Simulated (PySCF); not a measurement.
Cu(py)(SMe), C₆H₈CuNS (singlet state).
Geometry (PBE0-D3(BJ)/def2-SVP, Å), atoms numbered from 1 in this order:
```xyz
17
C6H8CuNS angstrom
Cu    -0.712   -0.277   -1.367
N     -0.132   -0.372    0.462
C     -0.766   -1.174    1.332
C     -0.391   -1.274    2.665
C      0.682   -0.512    3.121
C      1.340    0.321    2.219
C      0.903    0.361    0.901
H     -1.603   -1.754    0.936
H     -0.939   -1.942    3.332
H      1.001   -0.567    4.165
H      2.186    0.938    2.527
H      1.393    1.000    0.163
S     -1.422   -0.259   -3.380
C     -0.528    1.153   -4.118
H     -0.776    2.109   -3.631
H     -0.829    1.229   -5.174
H      0.565    1.019   -4.093
```

The closed-shell ground state was solved at several levels (PySCF, density fitting, gas phase, non-relativistic).

```
                          level  basis functions  HOMO (eV)  LUMO (eV)  gap (eV)  dipole (D)
  PBE/pcSseg-1 (pcSseg-2 on Cu)              256      -3.95      -2.80      1.15        7.80
 PBE0/pcSseg-1 (pcSseg-2 on Cu)              256      -4.84      -2.12      2.72        9.38
B3LYP/pcSseg-1 (pcSseg-2 on Cu)              256      -4.62      -2.26      2.36        9.12
```

**Question.** Estimate the row for CAM-B3LYP/def2-SVPD, a basis of 265 functions; the other rows only guide the guess.

**Answer.** HOMO -6.17 eV, LUMO -1.13 eV, gap 5.04 eV, dipole 9.94 D.

**Question.** Over all these levels, which gives the widest orbital gap and which the narrowest?

**Answer.** CAM-B3LYP/def2-SVPD (range-separated hybrid) has the widest, 5.04 eV, and PBE/pcSseg-1 (pcSseg-2 on Cu) (GGA) the narrowest, 1.15 eV. Functional and basis both differ between the two, so the spread mixes both effects.

**Question.** In the pcSseg-1 (pcSseg-2 on Cu) basis, how does the gap go with the fixed share of exact exchange?

**Answer.** PBE (0 %) 1.15 eV; B3LYP (20 %) 2.36 eV; PBE0 (25 %) 2.72 eV. Each rise in the share widens the gap here.

**Question.** How far do the dipole and the HOMO energy spread over the levels?

**Answer.** The dipole runs from 7.80 to 9.94 D (mean 9.06 D) and the HOMO from -6.17 to -3.95 eV.

Wall-clock times with 17 atoms in the input: B3LYP/pcSseg-1 Cu:pcSseg-2 NMR shielding, 48 s; PBE0/pcSseg-1 Cu:pcSseg-2 NMR shielding, 73 s; PBE/pcSseg-1 Cu:pcSseg-2 NMR shielding, 85 s; TDDFT CAM-B3LYP/def2-SVPD, 95 s. They ran on 2 threads of Intel Xeon Platinum 8259CL. Each time covers all that its run computed. The hosts were shared, so the times are rough.
